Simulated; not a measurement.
Reactions of CH₆N₂O₂, SMILES `NC(N)(O)O`.

Isolated molecules relaxed with PBE0-D4/def2-TZVP; ΔE leaves out vibrations. CCSD(T)/CBS adds triple-zeta CCSD(T) − MP2 to the extrapolated MP2 energy (def2 sets, frozen cores). This one scheme is used for every species, atoms too. DFT in def2-TZVPP. B3LYP here is the variant with VWN-RPA as its local correlation; programs differ in this. No spin–orbit coupling; open shells (•) take unrestricted orbitals. Spin–orbit coupling would lower the free atoms: a little for C, O. Each species was taken in one conformer, which may not be the lowest.

```tsv
reaction	r2SCAN-D4 (kJ/mol)	MP2/CBS(def2) (kJ/mol)	B3LYP-D4 (kJ/mol)	HF/CBS(def2) (kJ/mol)	CCSD(T)/CBS(def2) (kJ/mol)
`NC(N)(O)O` + H–F → `NC(O)(O)F` + NH₃	-31	-8	-27	-40	-14
`NC(N)(O)O` + H₂ → `NC(N)O` + H₂O	-30	-45	-40	-50	-44
`NC(N)(O)O` + H₂ → `NC(O)O` + NH₃	-45	-49	-53	-67	-51
`NC(N)(O)O` + SiH₄ → `NC(N)(O)[SiH3]` + H₂O	17	2	12	42	8
`NC(N)(O)O` → C• + 6 H• + 2 N• + 2 O•	4063	4176	4076	2629	4084
```

Largest T1 diagnostic: 0.012, for `NC(N)(O)[SiH3]`.

Wall times of runs on species here (2 to 13 atoms): PBE0-D4/def2-TZVPP single point (10 runs), 0.05 to 3.5 s each; CCSD(T)/def2-TZVPP single point (10 runs), 0.1 s to 3.9 min each. They ran on 2 to 4 threads of various AMD EPYC and Arm Neoverse processors (where recorded). Some hosts were shared, and the program was a development build.
